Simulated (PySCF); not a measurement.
# Static response to an electric field

Compound: Hf(C5H4Me)I3, C₆H₇HfI₃ (singlet state).
Geometry (PBE0-D3(BJ)/def2-SVP, Å), atoms numbered from 1 in this order:
```xyz
17
C6H7HfI3 angstrom
Hf    -0.293   -0.461   -1.492
C      0.354    0.515    0.719
C      1.232    1.721    0.797
C     -1.067    0.507    0.666
C     -1.511   -0.837    0.631
C     -0.368   -1.675    0.668
C      0.777   -0.844    0.721
H      2.213    1.532    0.339
H      1.398    1.999    1.851
H      0.775    2.582    0.290
H     -1.704    1.390    0.654
H     -2.547   -1.170    0.566
H     -0.373   -2.764    0.642
H      1.811   -1.182    0.753
I      2.246   -0.497   -2.493
I     -1.416    1.762   -2.603
I     -1.554   -2.581   -2.648
```

Level: B3LYP/def2-SVPD (PySCF), static field, nuclei fixed, core orbitals frozen in the response. The polarisability tensor in these axes (au):

```
x   218.96   6.38   5.20
y     6.38 224.28   6.98
z     5.20   6.98 201.04
```

Problem. Give the principal values, the mean and the anisotropy Δα = √{½[(α1 − α2)² + (α2 − α3)² + (α1 − α3)²]}.

Solution. Principal values 198.50, 214.72 and 231.06 au; mean 214.76 au = 31.82 Å³ = 35.41 × 10⁻⁴⁰ C²·m²/J; Δα = 28.19 au (13 % of the mean).

Problem. What is the dipole moment, and where does it point?

Solution. (0.13, 0.37, 4.24) D, 4.26 D in size, pointing from the negative to the positive side. Measured along this direction, the outermost atoms are I17 at the negative end and H9 at the positive end.

Problem. What would n − 1 = 2πNα be for an ideal gas of these molecules at 350 K and 1 atm, electronic part alone?

Solution. N = p/kT = 2.0968 × 10¹⁹ cm⁻³, so n − 1 = 2π × N × 31.82 × 10⁻²⁴ cm³ = 4193 × 10⁻⁶ at long wavelengths.

Problem. Along which axes do the principal values lie, and how far do the nuclei extend along each?

Solution. Largest value along (0.54, 0.79, 0.28), where the nuclei span 6.48 Å; middle along (0.82, -0.57, 0.02), 4.41 Å; least along (-0.18, -0.22, 0.96), 3.96 Å. The response follows the extents in order.

Problem. What depolarisation ratio follows for Rayleigh scattering of linearly polarised light, taking the static tensor?

Solution. ρ = 3Δα²/(45ᾱ² + 4Δα²) = 2384.0/(2075500 + 3178.7) = 0.00115.

Problem. Form Σ f/ω² (atomic units) for the 10 lowest TDDFT singlets, given as eV and f, and set it beside the mean polarisability, which is this sum over all singlets: 3.60, 0.0001; 3.67, 0.0047; 3.68, 0.0053; 3.71, 0.0079; 3.89, 0.0146; 3.90, 0.0149; 4.14, 0.0009; 4.20, 0.0695; 4.21, 0.0753; 4.47, 0.0018.

Solution. They add up to 8.59 au, 4.0 % of the 214.76 au; the largest single term is 3.14 au, from the state at 4.21 eV. Terms in order: 0.01, 0.26, 0.29, 0.43, 0.71, 0.72, 0.04, 2.92, 3.14, 0.07 au. Higher excitations give the rest. The strengths listed sum to 0.195.

Problem. Find the Langevin capture rate constant for NH4+ (18.034 u) meeting this molecule (639.715 u), k = 2.342 × 10⁻⁹ cm³/s × √(α in Å³ / reduced mass in u).

Solution. The reduced mass is 17.54 u, so k = 3.15 × 10⁻⁹ cm³/s. The formula leaves out the permanent dipole, which adds to the capture rate.

Isolated species at its PBE0-D3(BJ)/def2-SVP geometry, gas phase. Atoms past krypton carry effective core potentials; spin–orbit coupling is left out.

The TDDFT B3LYP/def2-SVPD run behind this (17 atoms in its input) took 4.1 min of wall time on one thread of Arm Neoverse V1, with a peak memory of 1.6 GiB. The host was shared, so the time is rough.
